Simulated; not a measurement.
Charge is removed step by step from the 7p1/2 level of neutral lawrencium, starting from [Rn] 5f14 7s2 7p(1/2: 1, 3/2: 0). Calculated with a radial shooting solver on a logarithmic mesh with Libxc functionals: Dirac Kohn-Sham, PBE, spin-unpolarised, spherical densities, point nucleus.

\begin{tabular}{lrrr}
removed (e) & E - E(0) (eV) & eigenvalue (eV) & E minus straight line (eV) \\ \hline
0 & 0.000 & -2.382 & 0.000 \\
0.125 & 0.332 & -2.931 & -0.256 \\
0.25 & 0.733 & -3.496 & -0.443 \\
0.375 & 1.207 & -4.076 & -0.557 \\
0.5 & 1.753 & -4.670 & -0.599 \\
0.625 & 2.375 & -5.277 & -0.565 \\
0.75 & 3.073 & -5.895 & -0.455 \\
0.875 & 3.849 & -6.524 & -0.267 \\
1 & 4.704 & -7.163 & 0.000 \\
\end{tabular}

Removing the whole electron costs 4.704 eV by Delta-SCF, against 2.382 eV from minus the eigenvalue at the starting occupation. Slater's transition state (half an electron removed) gives 4.670 eV. Integrating minus the eigenvalue over the occupation (Janak's theorem) gives 4.704 eV. The mean slope of the eigenvalue, de/dn, is 4.78 eV per electron. Ionisation energy of Lr in the NIST Atomic Spectra Database: 4.96 eV (measured).

Beside tabulated values, note that spin-unpolarised runs miss the spin-polarisation part of the exchange energy of open shells.

Cost: 9 timed runs behind this took 0.25 to 0.28 s of wall time each (median 0.27 s), on one thread (processor not recorded).
